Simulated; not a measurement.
CH₅FGaNO, SMILES `C[O][Ga]([NH2])[F]`. Total charge 0; spin multiplicity 1.

Cartesian coordinates in Å:
```
C -1.097 0.677 -1.171
O -0.751 1.120 0.119
Ga 0.415 0.249 1.124
N 1.359 -1.209 0.644
F 0.722 0.968 2.684
H -0.222 0.458 -1.795
H -1.729 -0.220 -1.142
H -1.666 1.469 -1.664
H 1.082 -1.789 -0.129
H 1.887 -1.722 1.330
```

(1) List the harmonic frequencies (cm⁻¹, unscaled) at PBE0-D4/def2-TZVP. (Best estimate.)

(2) Is this a minimum?

(3) Give the ideal-gas thermochemistry at 298.15 K and 1 bar (rigid rotor, harmonic oscillator; point group C1, symmetry number 1).

(4) And at 400, 500, 600, 800 and 1000 K?

(5) Rotational constants (cm⁻¹)?

Answers

(1) Computed: 44, 93, 103, 172, 194, 252, 261, 339, 620, 697, 739, 775, 1130, 1178, 1201, 1480, 1493, 1499, 1558, 2995, 3050, 3093, 3617, 3724.

(2) Yes, all 24 modes are real.

(3) Zero-point energy 181.3 kJ/mol; H(298) − E = 205.2 kJ/mol; entropy 377.5 J/(mol·K), of which translation 170.1, rotation 112.5, vibration 94.9; G(298) − E = 92.7 kJ/mol. Modes under 100 cm⁻¹ are hindered rotations or soft bends, so the harmonic entropy is rough.

(4) 
```
T (K)  H − E (kJ/mol)  S (J/mol/K)  G − E (kJ/mol)
  400           217.5        412.8            52.4
  500           231.0        442.8             9.6
  600           245.6        469.5           -36.1
  800           277.7        515.5          -134.7
 1000           312.7        554.5          -241.8
```

(5) 0.1873, 0.08743, 0.06032.

Wall-clock times of runs on this molecule (10 atoms): PBE0-D4/def2-TZVP relaxation, 69 s; PBE0-D4/def2-TZVP vibrational analysis, 2.1 min. They ran on 4 threads of Arm Neoverse V2. The hosts were shared, and the program was a development build.
